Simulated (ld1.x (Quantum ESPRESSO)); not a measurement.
## Logarithmic derivatives: O, ultrasoft

- Element: O (Z = 8)
- Generator: ld1.x (Quantum ESPRESSO) 7.5
- Type: ultrasoft
- Functional: BP86
- Relativity: scalar-relativistic
- Frozen core: [He]
- Valence charge: 6
- Reference configuration: 2s2 2p4
- Partial waves: 2s (bound): rcut 0.90, rcutus 0.95 bohr; 2s channel at -1.25 Ry: rcut 0.90, rcutus 0.95 bohr; 2p (bound): rcut 1.80, rcutus 2.05 bohr; 2p channel at 0.05 Ry: rcut 1.80, rcutus 2.05 bohr; 3d channel at -0.15 Ry: rcut 1.50, rcutus 1.90 bohr
- Local potential: all-electron potential smoothed inside 1.05 bohr (lloc = -1)
- Core correction: none
- Augmentation charge: built from norm-conserving waves at rcut, not smoothed further

The phase is arctan(r·u′/u) with u = r·R(r), unwrapped; energies in Ry, scanned from -4 to 5 Ry. A pole is an energy at which the radial function vanishes at the test radius. The pseudo phase is shifted by a multiple of π to meet the all-electron one at the reference energy, and phase errors are pseudo minus all-electron; the curves can meet again beyond the range given. Levels narrower than the energy grid can be missing from the lists of poles.

```
channel  radius (bohr)  reference energy (Ry)  poles, all-electron  poles, pseudo  unbroken range about the reference energy with phases within 0.05 rad  phase error 1 Ry above the reference energy (rad)
      s           2.26                  -1.77                -1.52          -1.52                                                        the whole range                                             -0.000
      p           2.26                  -0.67                -0.34   -0.47, -0.04                                                             below -0.5                                             -2.983
      d           2.26                  -0.15                 4.33           4.41                                                        the whole range                                             +0.001
```

A Bessel basis up to 400 Ry misses an occupied level by 0.15 Ry, so cutoffs and ghosts were not judged. Its overlap operator is not positive definite in a basis up to 400 Ry (lowest eigenvalue d -0.63), so the file is unfit for use: the generalised eigenproblem breaks down once the basis is large enough, and its test numbers describe a broken file.

Phases in the d channel:

| E (Ry) | all-electron | pseudo |
| --- | --- | --- |
| -4.00 | 1.370 | 1.370 |
| -3.52 | 1.359 | 1.359 |
| -3.04 | 1.347 | 1.347 |
| -2.56 | 1.333 | 1.333 |
| -2.08 | 1.315 | 1.315 |
| -1.60 | 1.293 | 1.293 |
| -1.12 | 1.265 | 1.265 |
| -0.64 | 1.227 | 1.227 |
| -0.16 | 1.173 | 1.173 |
| 0.32 | 1.089 | 1.089 |
| 0.80 | 0.943 | 0.943 |
| 1.28 | 0.638 | 0.640 |
| 1.76 | -0.048 | -0.036 |
| 2.24 | -0.827 | -0.813 |
| 2.72 | -1.203 | -1.192 |
| 3.20 | -1.379 | -1.370 |
| 3.68 | -1.480 | -1.472 |
| 4.16 | -1.550 | -1.541 |
| 4.64 | -1.606 | -1.596 |

The calculation behind this needed 4.1 s of wall time on one thread (processor not recorded).
